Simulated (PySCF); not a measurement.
## Fr⁶⁹⁺ (francium, charge +69): Hartree-Fock from Schrödinger to Dirac-Coulomb

Occupied: 1s1/2, 2s1/2, 2p1/2, 2p3/2, 3s1/2, 3p1/2, 3p3/2. Hartree-Fock calculated with PySCF 2.14 in an uncontracted even-tempered set (19 s from 11 bohr⁻², ratio 2.3; 17 p from 13 bohr⁻², ratio 2.3), Gaussian nucleus throughout. NR is non-relativistic, sf-X2C the spin-free one-electron X2C Hamiltonian, X2C adds the bare one-electron spin-orbit term, X2C-SNSO screens it by Boettger's factors, DC is four-component Dirac-Coulomb, and the Gaunt term is added at first order (total energies over the DC spinors, levels after relaxing the spinors in that mean field). QED terms are absent. Levels marked empty are virtual spinors of this ion; the basis has s and p functions only, so 3d, which can lie below the n = 4 levels, is absent.

```csv
Hamiltonian,E (hartree),E − E(DC) (hartree),CPU seconds
NR,-16992.4476,1756.5065,0.55
sf-X2C,-18682.6421,66.3120,0.39
X2C,-18740.3405,8.6136,0.39
X2C-SNSO,-18737.4085,11.5456,0.39
DC,-18748.9541,0.0000,28
DC+Gaunt,-18720.0202,28.9340,78
```

```
   level (eV)        NR     sf-X2C        X2C   X2C-SNSO         DC   DC+Gaunt
        1s1/2  -95643.5  -107488.2  -107434.1  -107436.8  -107594.8  -107160.0
        2s1/2  -20961.9   -24353.2   -24337.2   -24338.0   -24362.9   -24311.1
        2p1/2  -20458.5   -21496.4   -23722.6   -23657.3   -23676.3   -23592.9
        2p3/2  -20458.5   -21496.4   -20679.3   -20696.9   -20714.5   -20661.6
        3s1/2   -8528.5    -9564.8    -9560.1    -9560.3    -9566.5    -9553.7
        3p1/2   -8310.4    -8717.6    -9298.1    -9281.4    -9286.4    -9265.7
        3p3/2   -8310.4    -8717.6    -8498.6    -8503.4    -8507.5    -8493.9
4s1/2 (empty)   -4486.6    -4903.5    -4902.3    -4902.3    -4904.5    -4899.5
4p1/2 (empty)   -4399.3    -4581.7    -4800.2    -4794.0    -4795.9    -4788.0
4p3/2 (empty)   -4399.3    -4581.7    -4498.7    -4500.5    -4501.9    -4496.7
```

| interval (eV) | sf-X2C | X2C | X2C-SNSO | DC | DC+Gaunt |
| --- | --- | --- | --- | --- | --- |
| 2p3/2 − 2p1/2 | -1.547e-11 | 3043 | 2960 | 2962 | 2931 |
| 3p3/2 − 3p1/2 | 2.011e-11 | 799.4 | 778.0 | 779.0 | 771.7 |
| 4p3/2 − 4p1/2 | -6.032e-10 | 301.5 | 293.5 | 294.0 | 291.3 |

Weight of the small component: 1s1/2 0.112, 2s1/2 0.0265, 2p1/2 0.0265, 2p3/2 0.0230, 3s1/2 0.0101, 3p1/2 0.0100, 3p3/2 0.00911, 4s1/2 0.00502, 4p1/2 0.00499, 4p3/2 0.00462.

Koopmans' value for the highest occupied level at DC+Gaunt: 8493.9 eV, against an ionisation energy of 8500 ± 50 eV (theoretical estimate listed by NIST; NIST Atomic Spectra Database, ionization energies); the former lacks relaxation, correlation, QED and recoil.

The whole ladder took 120 s of wall time on 1 thread of Intel(R) Xeon(R) Platinum 8375C CPU @ 2.90GHz (shared host), launched as `OMP_NUM_THREADS=1 python relrun2.py TASK.json OUT` (a driver that calls PySCF for each Hamiltonian).
